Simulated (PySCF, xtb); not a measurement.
Sn(Me)2(OH)(NMe2) (C₄H₁₃NOSn), SMILES C[N](C)[Sn]([CH3])([CH3])[OH].

GFN2-xTB (xtb) at its own geometry gives an orbital gap of 2.63 eV and a dipole moment of 2.77 D.

Geometry optimised at B3LYP-D3(BJ)/def2-SVP. The def2 effective core potentials stand for the cores of Sn; spin–orbit coupling is left out. Other conformers were not sampled.

Task: What does B3LYP/def2-SVP (PySCF) give? (Estimate from the structure and the level; the computed values follow.)

Result: gap 5.59 eV (levels -5.55 and 0.04 eV), dipole 1.62 D.
